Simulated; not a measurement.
Rf I, configuration [Rn] 5f14 6d2 7s1.5 7d0.5 (fractional occupations, a model configuration). Method: scalar-relativistic Kohn-Sham, PBEsol, spin-unpolarised, spherical densities, finite nucleus; Fermi nuclear charge, rms radius 5.95 fm (estimated from 0.836 A^(1/3) + 0.57 fm); computed with a radial shooting solver on a logarithmic mesh with Libxc functionals.

Local quantities along the radius. ELF = 1/(1 + alpha^2) is the electron localisation function; alpha = (tau - tau_W)/tau_unif compares the Pauli kinetic energy density with that of the uniform gas. tau is taken from the large components.

```
   r/bohr * ELF (the largest magnitude, 1, reaches the edge; | marks zero)
 0.001216 |                                                      *
 0.001743 |                                                      *
 0.002518 |                                                      *
 0.003638 |                                                      *
 0.005257 |                                                     *
 0.007595 |                                                *
  0.01089 |                              *
  0.01573 |                 *
  0.02273 |                             *
  0.03284 |                                        *
  0.04744 |                              *
    0.068 |                   *
  0.09825 |                                     *
    0.142 |                        *
   0.2051 |                           *
   0.2963 |                                    *
   0.4248 |               *
   0.6137 |                                  *
   0.8867 |                          *
    1.281 |                           *
    1.851 |                   *
    2.675 |          *
    3.834 |               *
    5.539 | *
    8.003 *
    11.56 *
    16.71 |*
    23.95 *
     34.6 *
```

On this mesh the ELF has minima near r = 0.016, 0.068, 0.17, 0.42, 2.7 bohr, which separate the shells, and maxima near 0.033 (0.75), 0.098 (0.68), 0.25 (0.69), 0.61 (0.64), 1.3 (0.50), 3.8 (0.29).

Timing: the run behind this took 0.3 s of wall time on one thread (processor not recorded).
